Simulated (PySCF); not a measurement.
$^{33}$S chemical shifts

All values are calculated (PySCF 2.14.0 with density-fitted response routines): coordinates at the GFN2-xTB level, PBE0/pcSseg-1 with gauge-including orbitals. Single conformer, non-relativistic Hamiltonian, no solvent model, one averaged value for each set of equivalent atoms.

Shieldings were converted by a linear fit to measured shifts: $^{33}$S (scatter 33.3 ppm rms vs sulfate, solution or neat liquid). Occasional misses reach two or three times the rms, and more in compound classes unlike the fitted ones.

Problem. Give the $^{33}$S shifts of `C#CC(C#C)S[SiH3]`, `CSC[Si@@H]([SiH2]F)C(F)F`.

Solution. 
```tsv
compound	environment	δ (ppm)
C#CC(C#C)S[SiH3]	sulfur bonded to C, Si	-338
CSC[Si@@H]([SiH2]F)C(F)F	sulfide sulfur	-367
```

Problem. Order these by $^{33}$S shift, lowest first.
A. C#CCC1=CS[SiH2]1
B. FC(F)(F)SCC([SiH3])[SiH3]
C. C#CC#C[SiH2]SC
D. CC#CC1=C[SiH2]S1
E. C=C1[SiH2][C@@H]1S(=O)(=O)O

Solution. C (-485 ppm, sulfur bonded to C, Si), A (-382 ppm, sulfur bonded to C, Si, in a 4-membered ring), D (-304 ppm, sulfur bonded to C, Si, in a 4-membered ring), B (-188 ppm, sulfide sulfur), E (-5 ppm, sulfonyl sulfur).

Time and hardware: 7 timed runs behind this (PBE0/pcSseg-1 NMR shielding; inputs of 13 to 18 atoms) took 25 to 85 s of wall time each (median 40 s), on one thread of various Arm Neoverse and Intel Xeon processors. The hosts were shared, so the times are rough.
